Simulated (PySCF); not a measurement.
# `[Si@@H]1(C)C[Si@H]([SiH3])[SiH2]O1`, C$_{2}$H$_{12}$OSi$_{4}$

Geometry (Å), atoms numbered from 1 in this order:
```xyz
19

C    -1.813    1.784   -0.171
Si   -1.670    0.080    0.641
C     0.016   -0.124    1.514
Si    1.218   -1.039    0.312
Si    2.637    0.533   -0.637
Si   -0.405   -2.007   -1.043
O    -1.651   -1.073   -0.518
H    -1.912    2.563    0.579
H    -2.685    1.835   -0.815
H    -0.940    2.014   -0.777
H    -2.822   -0.269    1.474
H    -0.119   -0.722    2.414
H     0.414    0.834    1.846
H     1.974   -2.026    1.122
H     3.479    1.248    0.328
H     1.915    1.581   -1.370
H     3.563   -0.069   -1.602
H    -0.872   -3.378   -0.822
H    -0.336   -1.753   -2.484
```

Theory: GIAO PBE/pcSseg-1 magnetisability, rotational g tensor and spin-rotation constants, non-relativistic, gas phase in PySCF 2.14.0. Geometry: GFN2-xTB.

(1) What are the magnetisability and the molar susceptibility?

(2) Split it along the inertial axes a, b, c into diamagnetic and paramagnetic parts about the centre of mass, with the quadrupole moment.

(3) And the rotational g tensor?

## Answers

(1) Isotropic -1716 × 10⁻³⁰ J/T², or -103.4 × 10⁻⁶ cm³/mol; principal values -1808, -1739, -1602 × 10⁻³⁰ J/T², anisotropy 181 × 10⁻³⁰ J/T² (root of half the summed squared differences of the principal values). The susceptibility is in cgs units.

(2) 
```tsv
axis	χ (10⁻⁶ cm³/mol)	diamagnetic (10⁻⁶ cm³/mol)	paramagnetic (10⁻⁶ cm³/mol)	summed x² of all electrons (Å²)	quadrupole Θ (D Å)
a	-102.6	-972.1	869.6	273.7	-4.73
b	-105.3	-1483.7	1378.4	153.1	+3.86
c	-102.2	-1810.8	1708.5	76.0	+0.87
```
Anisotropies 2χaa − χbb − χcc = +2.4 and 2χbb − χaa − χcc = -5.8 × 10⁻⁶ cm³/mol. Θ is traceless in Buckingham's convention.

(3) 
```
axis  rotational constant (GHz)        g  nuclear part  electronic part
   a                     1.5343  -0.0225        0.6043          -0.6268
   b                     0.9110  -0.0144        0.5756          -0.5899
   c                     0.7269  -0.0119        0.5716          -0.5835
```
Asymmetric top; isotopes 12C, 1H, 16O, 28Si; no vibrational averaging.

Cost: the PySCF run behind this (19 atoms in its input) needed 57 s (wall time) on one thread of Arm Neoverse V1, with a peak memory of 0.81 GiB. The host was shared, so the time is rough.
